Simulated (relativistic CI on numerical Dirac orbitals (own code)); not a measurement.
# Calculated levels, Pa72+

Computed by Dirac-Coulomb-Breit CI, orbitals from a KLI potential per configuration, model QED, unscaled Slater integrals (own radial code, finite nucleus).

CI space (outside the closed core [Ne]): 3s²3p⁶3d, 3s²3p⁵3d², 3s3p⁶3d², 3s²3p⁶4s, 3s²3p⁶4p, 3s²3p⁶4d, 3s²3p⁵3d4s, 3s²3p⁶4f, 3s²3p⁵3d4p, 3p⁶3d³, 3p⁵3d⁴, 3p⁵3d³4s. Double excitations out of closed p, d and f shells are left out; levels of such configurations are missing from the list, as are those of other unlisted configurations, and high levels can miss mixing partners. These lack a partner that the ground configuration has and come out too high: 3s²3p⁵3d4p.

The lowest level is 3s²3p⁶3d ²D3/2, with 100 % of that term; Hund's rules for 3s²3p⁶3d give ²D with J = 3/2, in agreement.

```
No.  Configuration  Term     J   E (eV)    %  Next component (%)  Landé g
  1       3s²3p⁶3d    ²D   3/2     0.00  100                        0.779
  2       3s²3p⁶3d    ²D   5/2   202.57  100                        1.181
  3      3s²3p⁵3d²   ⁴D°   3/2   333.34   35              27 ⁴F°    0.926
  4      3s²3p⁵3d²   ⁴D°   1/2   338.83   77              21 ²P°    0.170
  5      3s²3p⁵3d²   ⁴F°   5/2   342.62   32              24 ²D°    0.987
  6      3s²3p⁵3d²   ²G°   7/2   344.36   36              28 ⁴G°    1.004
  7      3s²3p⁵3d²   ²P°   3/2   377.30   36              19 ⁴P°    1.304
  8      3s²3p⁵3d²   ⁴D°   5/2   527.54   49              22 ²F°    1.231
  9      3s²3p⁵3d²   ⁴G°   9/2   532.28   69              21 ²G°    1.154
 10      3s²3p⁵3d²   ⁴F°   7/2   537.54   49              25 ⁴D°    1.214
 11      3s²3p⁵3d²   ⁴D°   3/2   543.43   49              33 ²D°    1.086
 12      3s²3p⁵3d²   ⁴P°   5/2   545.37   41              30 ²F°    1.213
 13      3s²3p⁵3d²   ²H°  11/2   546.25   75              25 ⁴G°    1.117
 14      3s²3p⁵3d²   ²G°   7/2   548.65   42              30 ²F°    1.084
 15      3s²3p⁵3d²   ²S°   1/2   558.32   36              29 ⁴P°    1.609
 16      3s²3p⁵3d²   ²F°   7/2   563.69   36              33 ²G°    1.105
 17      3s²3p⁵3d²   ⁴D°   5/2   566.10   50              38 ²D°    1.243
 18      3s²3p⁵3d²   ²G°   9/2   569.75   64              20 ²H°    1.083
 19      3s²3p⁵3d²   ⁴S°   3/2   571.30   38              29 ²D°    1.451
 20      3s²3p⁵3d²   ²D°   3/2   595.67   47              24 ⁴F°    0.865
 21      3s²3p⁵3d²   ²F°   5/2   603.38   81              11 ²D°    0.875
 22      3s²3p⁵3d²   ²P°   1/2   611.10   74              20 ⁴D°    0.619
 23      3s²3p⁵3d²   ⁴G°  11/2   733.70   75              25 ²H°    1.207
 24      3s²3p⁵3d²   ²D°   5/2   745.17   53              19 ²F°    1.196
 25      3s²3p⁵3d²   ⁴F°   9/2   747.90   51              42 ²G°    1.191
 26      3s²3p⁵3d²   ²F°   7/2   752.99   51              41 ⁴D°    1.224
 27      3s²3p⁵3d²   ²P°   1/2   762.92   59              26 ²S°    1.094
 28      3s²3p⁵3d²   ²F°   7/2   781.79   46              31 ⁴D°    1.164
 29      3s²3p⁵3d²   ²P°   3/2   794.19   51              27 ²D°    1.262
 30      3s²3p⁵3d²   ²D°   5/2   807.65   58              15 ²F°    1.157
 31      3s²3p⁵3d²   ²P°   3/2   810.08   61              13 ²D°    1.275
 32      3s²3p⁵3d²   ⁴G°   5/2  1289.41   49              39 ²F°    0.741
 33      3s²3p⁵3d²   ²P°   1/2  1347.08   53              34 ⁴D°    0.636
 34      3s²3p⁵3d²   ²D°   3/2  1350.49   51              27 ⁴F°    0.790
 35      3s²3p⁵3d²   ⁴G°   7/2  1482.45   50              22 ²G°    0.999
 36      3s²3p⁵3d²   ²D°   5/2  1485.65   25              23 ⁴F°    1.045
 37      3s²3p⁵3d²   ⁴D°   3/2  1493.72   40              26 ²D°    1.136
 38      3s²3p⁵3d²   ⁴P°   1/2  1497.87   48              28 ⁴D°    1.749
 39      3s²3p⁵3d²   ²H°   9/2  1500.55   55              32 ²G°    0.997
 40      3s²3p⁵3d²   ²D°   5/2  1536.35   35              25 ⁴D°    1.127
 41      3s²3p⁵3d²   ²F°   7/2  1541.00   54              27 ²G°    1.091
 42      3s²3p⁵3d²   ²P°   3/2  1549.43   41              21 ⁴D°    1.316
 43       3s3p⁶3d²    ⁴F   3/2  1598.58   73               24 ²D    0.506
 44       3s3p⁶3d²    ⁴F   5/2  1611.44   38               31 ²F    1.026
 45       3s3p⁶3d²    ⁴P   1/2  1639.43   50               34 ²S    2.088
 46      3s²3p⁵3d²   ⁴D°   7/2  1687.22   39              29 ²F°    1.223
 47      3s²3p⁵3d²   ²G°   9/2  1696.89   41              22 ⁴G°    1.110
 48      3s²3p⁵3d²   ²P°   3/2  1701.89   30              28 ²D°    1.305
 49      3s²3p⁵3d²   ²F°   5/2  1707.44   39              32 ²D°    1.077
 50      3s²3p⁵3d²   ²P°   1/2  1737.70   73              19 ⁴D°    0.636
 51       3s3p⁶3d²    ⁴F   7/2  1796.66   85               10 ²F    1.193
 52       3s3p⁶3d²    ⁴F   5/2  1801.65   55               24 ⁴P    1.155
 53       3s3p⁶3d²    ⁴P   3/2  1810.84   84                9 ²D    1.535
 54       3s3p⁶3d²    ²G   9/2  1818.09   73               27 ⁴F    1.151
 55       3s3p⁶3d²    ²F   5/2  1822.36   56               29 ⁴P    1.096
 56       3s3p⁶3d²    ²G   7/2  1829.61   75               25 ²F    0.933
 57       3s3p⁶3d²    ²P   3/2  1832.86   52               24 ²D    1.087
 58       3s3p⁶3d²    ²P   1/2  1840.54   69               30 ⁴P    1.265
 59       3s3p⁶3d²    ⁴F   9/2  2000.38   73               27 ²G    1.252
 60       3s3p⁶3d²    ²D   5/2  2018.32   50               42 ⁴P    1.326
 61       3s3p⁶3d²    ²F   7/2  2026.96   65               21 ²G    1.085
 62       3s3p⁶3d²    ²P   3/2  2034.33   46               43 ²D    1.063
 63       3s3p⁶3d²    ²S   1/2  2057.14   65               20 ⁴P    1.911
 64         3p⁶3d³    ²D   3/2  3240.50   43               39 ⁴F    0.745
 65         3p⁶3d³    ⁴F   5/2  3428.67   78               19 ²D    1.050
 66         3p⁶3d³    ⁴P   3/2  3437.09   38               35 ⁴F    1.140
 67         3p⁶3d³    ²H   9/2  3440.15   50               40 ²G    1.012
 68         3p⁶3d³    ²G   7/2  3442.11   51               25 ⁴F    1.018
 69       3s²3p⁶4s    ²S   1/2  3444.22  100                        1.987
 70         3p⁶3d³    ⁴P   1/2  3444.72   55               44 ²P    1.760
```

Energies count from the lowest computed level; ° marks odd parity.

The mean weight of the leading LS term, summed over parents, in these 70 levels is 55 %, and that of the leading jj configuration (from the same eigenvectors) 99 %, so jj coupling describes them better and the LS labels are nominal.

At this charge energies of transitions that change n are usually good to better than 1 %, and those within a shell (Δn = 0) to a few per cent.

LS names give the leading component of a level, which can be under half, so a name can repeat, a term be missing and a line seem to break the LS rules.

Time and hardware: the calculation behind this took 0.36 s (wall time) on one thread of Intel Xeon 6975P-C (Granite Rapids). The host was shared with other jobs.
